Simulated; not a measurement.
Starting geometry of a relaxation: Al(Et)2, ligands placed rigidly round Al1: linear.

```xyz
15

Al    -0.0131    -0.0243    -0.0402
C     -0.0131    -0.0243     1.9947
C     -0.3829    -1.3595     2.6593
H     -0.6462     0.7679     2.4201
H      1.0183     0.2441     2.2946
H      0.2249    -2.1703     2.2598
H     -1.4276    -1.6028     2.4694
H     -0.2353    -1.3227     3.7383
C     -0.0131    -0.0243    -2.0791
C      0.3720     1.3770    -2.5897
H     -0.9908    -0.3021    -2.5032
H      0.6974    -0.7604    -2.4873
H      1.3542     1.6655    -2.2095
H     -0.3479     2.1230    -2.2463
H      0.4034     1.4134    -3.6809
```
Charge 0, spin multiplicity 2.

Q: Does this structure survive relaxation with PBE0/def2-TZVP, unrestricted, and what comes out?

A: After 13 energy evaluations the energy has fallen by 30.6 kcal/mol and the intended bonds are there, in a shape that is bent, 119°. The end point (C1, close to Cs): not proven a minimum (one small imaginary mode left: 20i cm⁻¹).

Final distances Al1–C2 1.986 Å, Al1–C9 1.983 Å; angles at Al1 119°.

At the end point <S²> = 0.75. Bonds are judged by distance (1.2 times the sum of covalent radii, 1.32 for bridging hydrogen, 1.5 where pieces are held stiffly; atoms across a flat four-ring of two O, N, S or halogen bridges, and doubly bridged s-block atoms, are not joined).
